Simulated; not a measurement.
Values are calculated unless marked as measured or tabulated.
Te, configuration [Kr] 4d10 5s2 5p4. Code: a radial shooting solver on a logarithmic mesh with Libxc functionals. Model: Dirac Kohn-Sham, XLYP, spin-unpolarised, spherical densities, finite nucleus; open shells fill j = l - 1/2 first; Fermi nuclear charge, rms radius 4.7423 fm.

Unscreened Slater integrals over Kohn-Sham orbitals (cm^-1). Large and small components are both included.

F0(5p3/2,5p3/2): 72545
F2(5p3/2,5p3/2): 37893
F0(5p3/2,5p1/2): 74410
G2(5p3/2,5p1/2): 38745
F0(5p3/2,5s1/2): 81390
G1(5p3/2,5s1/2): 50853
F0(5p3/2,4d5/2): 93209
F2(5p3/2,4d5/2): 23018
G1(5p3/2,4d5/2): 7081.6
G3(5p3/2,4d5/2): 6403.0
F0(5p1/2,5p1/2): 76446
F0(5p1/2,5s1/2): 84146
G1(5p1/2,5s1/2): 54772
F0(5p1/2,4d5/2): 97643
G3(5p1/2,4d5/2): 7500.2
F0(5s1/2,5s1/2): 94986
F0(5s1/2,4d5/2): 117140
G2(5s1/2,4d5/2): 14659
F0(4d5/2,4d5/2): 202900
F2(4d5/2,4d5/2): 102220
F4(4d5/2,4d5/2): 67591

Timing: the run behind this took 0.13 s on one thread (processor not recorded).
